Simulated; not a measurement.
Results of a calculation; reference values are marked as such.
All-electron atom: Ac I in [Hg] 6p4 6d1 7s2 7p2 (not the ground configuration).

Code: a radial shooting solver on a logarithmic mesh with Libxc functionals. Model: scalar-relativistic Kohn-Sham, BLYP, spin-polarised, spherical densities, finite nucleus; open shells are filled with parallel spins first (spin-orbit coupling, left out, can overturn this in heavy ions); Fermi nuclear charge, rms radius 5.6697 fm.

Energy parts (hartree):
total: -25691.1252
kinetic: 29791.4039
electron-nucleus: -64639.7581
Hartree: 9602.6372
exchange-correlation: -445.4083

Orbitals (lengths in bohr, moments of r in powers of bohr; r(max) is where P^2 peaks; r(90%) holds 90 % of the orbital's charge):
orbital,occ.,eigenvalue (hartree),<r>,<r^2>,r(max),r(90%)
1s up,1,-3932.515,0.01433,0.0002873,0.008618,0.0264
1s down,1,-3932.512,0.01433,0.0002873,0.008618,0.0264
2s up,1,-726.3783,0.06021,0.004311,0.05080,0.0939
2s down,1,-726.3761,0.06021,0.004311,0.05080,0.0939
2p up,3,-610.4472,0.05562,0.003790,0.04302,0.0909
2p down,3,-610.4442,0.05562,0.003790,0.04302,0.0909
3s up,1,-181.4179,0.1553,0.02761,0.1435,0.228
3s down,1,-181.4156,0.1553,0.02761,0.1435,0.228
3p up,3,-148.9331,0.1588,0.02926,0.1455,0.238
3p down,3,-148.9306,0.1588,0.02926,0.1455,0.238
3d up,5,-119.2035,0.1442,0.02431,0.1187,0.223
3d down,5,-119.2009,0.1442,0.02431,0.1187,0.223
4s up,1,-45.34241,0.3378,0.1287,0.3204,0.483
4s down,1,-45.33847,0.3378,0.1287,0.3204,0.483
4p up,3,-34.71148,0.3625,0.1492,0.3408,0.524
4p down,3,-34.70741,0.3625,0.1492,0.3408,0.524
4d up,5,-23.49287,0.3774,0.1639,0.3445,0.559
4d down,5,-23.48835,0.3773,0.1639,0.3445,0.559
4f up,7,-11.42233,0.3787,0.1688,0.3019,0.590
4f down,7,-11.41751,0.3787,0.1687,0.3019,0.590
5s up,1,-10.01218,0.7139,0.5696,0.6738,1.01
5s down,1,-10.00132,0.7139,0.5696,0.6738,1.01
5p up,3,-6.79914,0.8042,0.7259,0.7481,1.15
5p down,3,-6.78848,0.8038,0.7250,0.7483,1.15
5d up,5,-3.30430,0.9593,1.046,0.8564,1.40
5d down,5,-3.28854,0.9561,1.038,0.8562,1.39
6s up,1,-1.82211,1.572,2.751,1.453,2.22
6s down,1,-1.76204,1.565,2.733,1.444,2.22
6p up,3,-1.03220,1.890,3.999,1.714,2.70
6p down,1,-0.96520,1.897,4.035,1.709,2.72
6d up,1,-0.26024,2.787,8.897,2.342,4.15
7s up,1,-0.25545,3.724,15.51,3.352,5.33
7s down,1,-0.22123,3.775,15.99,3.363,5.43
6d down,0,-0.20932,2.867,9.448,2.390,4.29
7p up,2,-0.10296,4.980,27.96,4.347,7.23
7p down,0,-0.07515,5.277,31.74,4.463,7.81

The highest occupied level is 7p up at -2.802 eV. The configuration is held as typed, so some empty levels lie below it. The density falls to 0.001 e/bohr^3 at r = 6.00 bohr. Summed over all electrons, <r^2> = 139.4 bohr^2, which gives a Langevin (diamagnetic) susceptibility term of -110 x 10^-6 cm^3/mol.

Run time: the run behind this needed 0.43 s on one thread (processor not recorded).
